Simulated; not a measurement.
Two structures of CH8BFO, closed shell, reached by relaxing down either side of one saddle point (PBE0-D4/def2-TZVP). Energies are electronic, without zero-point energy. Computed with an electronic-structure code (basis: def2-TZVPP and def2-QZVPP); correlated methods freeze the cores. Extrapolation: Hartree–Fock as exp(−7.88 √X), correlation as X^−2.97. First:

```
12
angstrom
B -1.0371 -0.2595 0.0136
C -0.1127 -1.4867 -0.3541
H -0.9871 0.7122 -0.7237
H -2.1286 -0.4727 0.4634
H 0.3862 1.0859 1.0365
F -0.2655 0.4483 1.4338
H 2.0458 1.6341 -0.0130
O 1.1597 1.9538 0.1831
H -0.5403 -1.9819 -1.2347
H 0.9163 -1.2204 -0.6216
H -0.0706 -2.2393 0.4381
H 0.6337 1.8260 -0.6211
```

Second:

B1  (-1.761, 0.244, 0.436)
C2  (0.696, -1.498, -0.585)
H3  (-1.759, 0.817, -0.613)
H4  (-2.345, -0.776, 0.655)
H5  (0.760, 1.790, 0.917)
F6  (-1.105, 0.801, 1.443)
H7  (1.083, -0.482, -0.504)
O8  (1.467, 1.913, 0.278)
H9  (-0.185, -1.515, -1.229)
H10  (1.461, -2.141, -1.021)
H11  (0.437, -1.879, 0.404)
H12  (1.250, 2.727, -0.181)
(Å)

**Question.** Which bonds change from the first to the second?

**Answer.** CH₅B ([BH2][CH3]) + H₂O + HF → BH₂F ([BH2][F]) + CH₄ + H₂O; bonds formed: B1–F6, C2–H7, H5–O8; bonds broken: B1–C2, H5–F6, H7–O8.

**Question.** Give the saddle point's structure and its height above each. (To be estimated.)

**Answer.** By the calculation: 0.805 eV above the first and 1.831 eV above the second (CCSD(T) at an estimated basis limit (MP2 extrapolated from triple and quadruple zeta, plus CCSD(T) − MP2 in triple zeta)).
```json
{"atom": "B1", "x (Å)": "-1.0558", "y (Å)": "-0.0416", "z (Å)": "0.1624"}
{"atom": "C2", "x (Å)": "0.2327", "y (Å)": "-1.1022", "z (Å)": "-0.3208"}
{"atom": "H3", "x (Å)": "-1.2771", "y (Å)": "0.7818", "z (Å)": "-0.7084"}
{"atom": "H4", "x (Å)": "-1.9668", "y (Å)": "-0.8007", "z (Å)": "0.3659"}
{"atom": "H5", "x (Å)": "0.5145", "y (Å)": "1.3457", "z (Å)": "0.9230"}
{"atom": "F6", "x (Å)": "-0.7192", "y (Å)": "0.6673", "z (Å)": "1.4130"}
{"atom": "H7", "x (Å)": "0.7397", "y (Å)": "0.2534", "z (Å)": "-0.1728"}
{"atom": "O8", "x (Å)": "1.2264", "y (Å)": "1.2885", "z (Å)": "0.1980"}
{"atom": "H9", "x (Å)": "-0.3251", "y (Å)": "-1.5970", "z (Å)": "-1.1168"}
{"atom": "H10", "x (Å)": "1.2264", "y (Å)": "-0.9597", "z (Å)": "-0.7879"}
{"atom": "H11", "x (Å)": "0.4045", "y (Å)": "-1.7942", "z (Å)": "0.5036"}
{"atom": "H12", "x (Å)": "0.9999", "y (Å)": "1.9586", "z (Å)": "-0.4591"}
```

No T1 diagnostic of these runs exceeds 0.011.

Labels in which every atom is bracketed show which atoms are joined, not bond orders.

For scale, one of the runs: CCSD(T)/def2-TZVPP, 236 basis functions, launched by `dft run in.yaml --threads 4 --pin off --events-out ev --progress --plain --max-ram 9574MiB`. Time: 100 s of wall clock on 4 CPU threads of an Arm Neoverse V2; the host was shared. Peak host memory: 4.7 GiB.
